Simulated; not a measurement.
Reactions of BCl₂GeH₅Si, SMILES `ClB(Cl)[SiH2][GeH3]`.

Isolated molecules relaxed with PBE0-D4/def2-TZVP; ΔE leaves out vibrations. CCSD(T)/CBS is the MP2 limit (def2-TZVPP, def2-QZVPP) plus CCSD(T) − MP2 in def2-TZVPP, frozen cores. This one scheme is used for every species. DFT in def2-TZVPP. For Ge, Se outer-core shells are correlated without core-valence functions, which leaves a few kJ/mol of doubt a bond. Scalar relativity is left out up to krypton. Each species was taken in one conformer, which may not be the lowest.

```json
{"reaction": "`ClB(Cl)[SiH2][GeH3]` + NH₃ → `NB(Cl)Cl` + `[SiH3][GeH3]`", "ωB97X-V (kJ/mol)": "-136"}
{"reaction": "`ClB(Cl)[SiH2][GeH3]` + `C#C` → `C#C[SiH2][GeH3]` + `ClBCl`", "ωB97X-V (kJ/mol)": "-45"}
{"reaction": "`ClB(Cl)[SiH2][GeH3]` + `O[SiH2]S` → `O[SiH2][S][GeH3]` + `[SiH3]B(Cl)Cl`", "ωB97X-V (kJ/mol)": "-23"}
{"reaction": "`ClB(Cl)[SiH2][GeH3]` + `N=C=O` → `O=C=NB(Cl)Cl` + `[SiH3][GeH3]`", "ωB97X-V (kJ/mol)": "-105"}
{"reaction": "`ClB(Cl)[SiH2][GeH3]` + `CC(O)=S` → `CC(=S)[O][GeH3]` + `[SiH3]B(Cl)Cl`", "ωB97X-V (kJ/mol)": "27"}
{"reaction": "`ClB(Cl)[SiH2][GeH3]` + GeH₄ → `Cl[B](Cl)[GeH3]` + `[SiH3][GeH3]`", "ωB97X-V (kJ/mol)": "0"}
{"reaction": "`ClB(Cl)[SiH2][GeH3]` + `C[SeH]` → `C[Se]B(Cl)Cl` + `[SiH3][GeH3]`", "ωB97X-V (kJ/mol)": "-78"}
{"reaction": "`ClB(Cl)[SiH2][GeH3]` + `OBCCl` → `O[B]([GeH3])CCl` + `[SiH3]B(Cl)Cl`", "ωB97X-V (kJ/mol)": "48"}
{"reaction": "`ClB(Cl)[SiH2][GeH3]` + NH₃ → `[NH2][GeH3]` + `[SiH3]B(Cl)Cl`", "ωB97X-V (kJ/mol)": "26"}
{"reaction": "`ClB(Cl)[SiH2][GeH3]` + CH₃NH₂ → `NC[SiH2][GeH3]` + `ClBCl`", "ωB97X-V (kJ/mol)": "4"}
```

Task: Give the CCSD(T)/CBS values in the same order. (An estimate is asked.)

Result: The calculation gave: -129, -44, -22, -101, 29, -2, -82, 48, 32, 5 kJ/mol.

Largest T1 diagnostic: 0.018, for `N=C=O`.

Wall-clock times of runs on species here (4 to 13 atoms): PBE0-D4/def2-TZVPP single point (23 runs), 0.4 to 17 s each on 2 to 4 threads, plus one NVIDIA H100 GPU for one of the runs; PBE0-D4/def2-TZVP vibrational analysis (19 runs), 6 s to 4.2 min each on 2 to 4 threads. They ran on various AMD EPYC, Arm Neoverse and Intel Xeon processors (where recorded). Some hosts and some GPUs were shared, so the times are rough. The program was a development build.
